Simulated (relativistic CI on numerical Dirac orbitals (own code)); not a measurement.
Computed by Dirac-Coulomb-Breit CI, separate exchange-only KLI orbitals for each configuration, QED by a radiative potential, unscaled Slater integrals (own radial code, finite nucleus).

Configuration list (outside the closed core 1s2): 2s²2p⁴, 2s2p⁵, 2p⁶, 2s²2p³3s, 2s²2p³3p, 2s²2p³3d, 2p⁵3s, 2p⁵3p, 2s2p⁴3s, 2p⁵3d, 2s2p⁴3p, 2s²2p³4s, 2s²2p³4p, 2s2p⁴3d, 2s²2p³4d, 2s²2p²3s², 2s²2p³4f, 2s²2p²3s3p, 2s²2p³5s, 2s²2p²3s3d, 2s²2p³5p, 2s²2p²3p², 2s²2p³5d, 2s²2p³5f, 2s²2p³5g, 2s²2p²3p3d, 2s2p³3s², 2s²2p²3d², 2s2p⁴4s, 2s2p⁴4p, 2s2p³3s3p, 2s2p⁴4d, 2s2p⁴4f, 2s2p³3s3d, 2s2p³3p², 2s2p³3p3d. Levels of other configurations are missing.

At this charge energies of transitions that change n are usually good to better than 1 %, and those within a shell (Δn = 0) to a few per cent.

Outline of the computed level scheme of Sg XCIX. Lowest level of each configuration: 2s²2p⁴ ³P2 at 0.0 eV; 2s2p⁵ ³P°2 at 8915.9 eV; 2s²2p³3s ³P°2 at 17147.4 eV; 2s²2p³3p ³D2 at 17367.1 eV; 2p⁶ ¹S0 at 18049.3 eV; 2s²2p³3d ³D°2 at 19921.0 eV; 2s²2p³4s ³P°2 at 25663.4 eV; 2s²2p³4p ³D2 at 25751.3 eV; 2s2p⁴3s ⁵P3 at 25959.6 eV.

Some strong electric-dipole decays among the lowest 45 levels: 2s²2p³3d ³D°3 → 2s²2p⁴ ³P2 (1.0e+16 s⁻¹); 2s²2p³3d ¹P°1 → 2s²2p⁴ ¹S0 (6.4e+15 s⁻¹); 2s²2p³3d ³D°2 → 2s²2p⁴ ³P2 (4.6e+15 s⁻¹); 2p⁶ ¹S0 → 2s2p⁵ ¹P°1 (1.9e+15 s⁻¹); 2s2p⁴3s ³P2 → 2s2p⁵ ³P°2 (1.4e+15 s⁻¹); 2s²2p³3s ¹D°2 → 2s²2p⁴ ¹D2 (1.4e+15 s⁻¹); 2s²2p³3s ³S°1 → 2s²2p⁴ ³P1 (1.3e+15 s⁻¹); 2s²2p³3s ¹P°1 → 2s²2p⁴ ³P2 (1.3e+15 s⁻¹).

LS names give the leading component of a level, which can be under half, so a name can repeat, a term be missing and a line seem to break the LS rules.

Timing: the calculation behind this took 5 s of wall time on one thread (processor not recorded).
